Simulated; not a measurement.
Results of a calculation; reference values are marked as such.
All-electron atom: neutral tennessine in [Rn] 5f14 6d10 7s2 7p5 (a chosen configuration; the ground configuration is not known). Level of theory: Dirac Kohn-Sham, LDA (Slater exchange, Perdew-Wang correlation), spin-unpolarised, spherical densities, finite nucleus; open shells fill j = l - 1/2 first; Fermi nuclear charge, rms radius 6.13 fm (estimated from 0.836 A^(1/3) + 0.57 fm) (a radial shooting solver on a logarithmic mesh with Libxc functionals).

Normalised radial functions P(r) = r R(r) (large component), r in bohr:

r,6d3/2,7s1/2
0.0009565,0.0001,0.0756
0.001317,0.0003,0.0840
0.001814,0.0005,0.0905
0.002518,0.0010,0.0929
0.003468,0.0020,0.0883
0.004776,0.0039,0.0732
0.006577,0.0079,0.0440
0.009057,0.0158,-0.0007
0.01247,0.0311,-0.0567
0.01718,0.0594,-0.1085
0.02365,0.1072,-0.1270
0.03257,0.1769,-0.0789
0.04486,0.2530,0.0405
0.06178,0.2838,0.1601
0.08576,0.1807,0.1376
0.1181,-0.0856,-0.0753
0.1626,-0.3516,-0.2380
0.224,-0.2815,-0.0375
0.3084,0.2015,0.3008
0.4248,0.5495,0.1431
0.585,0.1761,-0.3760
0.8056,-0.6154,-0.3527
1.109,-1.0263,0.3313
1.528,-0.8254,0.8468
2.121,-0.3986,0.7471
2.921,-0.1230,0.3721
4.022,-0.0224,0.1088
5.539,-0.0021,0.0170
7.628,-0.0001,0.0012
10.5,0.0000,0.0000

6d3/2: eigenvalue -33.714 eV, 3 radial nodes at r = 0.108, 0.274, 0.630 bohr, <r> = 1.31 bohr, 90 % of the charge inside 1.91 bohr. 7s1/2: eigenvalue -23.703 eV, 6 radial nodes at r = 0.00902, 0.0408, 0.107, 0.231, 0.464, 0.966 bohr, <r> = 1.89 bohr, 90 % of the charge inside 2.71 bohr.

Run time: the run behind this took 0.23 s of wall time on one thread (processor not recorded).
